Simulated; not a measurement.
All-electron atom: Og111+ in [He] 2s2 2p3 (not the ground configuration).

Method: scalar-relativistic Kohn-Sham, SCAN, spin-polarised, spherical densities, finite nucleus; open shells are filled with parallel spins first (spin-orbit coupling, left out, can overturn this in heavy ions); meta-GGA in the generalised Kohn-Sham scheme; Fermi nuclear charge, rms radius 6.14 fm (estimated from 0.836 A^(1/3) + 0.57 fm); computed with a radial shooting solver on a logarithmic mesh with Libxc functionals.

Energy parts (eV):
total: -767998.30
kinetic: 1276272.22
electron-nucleus: -2062391.38
Hartree: 24023.77
exchange-correlation: -5902.91

Orbitals (lengths in bohr, moments of r in powers of bohr; r(90%) holds 90 % of the orbital's charge):
\begin{tabular}{lrrrr}
orbital & occ. & eigenvalue (eV) & r(90%) & <1/r> \\ \hline
1s up & 1 & -239129.2 & 0.0170 & 217.7 \\
1s down & 1 & -239007.2 & 0.0170 & 217.8 \\
2s up & 1 & -61585.86 & 0.0578 & 52.34 \\
2s down & 1 & -61344.33 & 0.0579 & 52.25 \\
2p up & 3 & -48355.65 & 0.0618 & 34.67 \\
\end{tabular}

The highest occupied level is 2p up at -48356 eV. Spin moment in Bohr magnetons: 3. The density falls to 0.001 e/bohr^3 at r = 0.19 bohr. The spin density at the nucleus is -14126 e/bohr^3 (1s -29390, 2s 15264).

Empty levels of this run are not shown, since the potential may be unsettled where no density lies.

The calculation behind this took 0.13 s of wall time on one thread (processor not recorded).
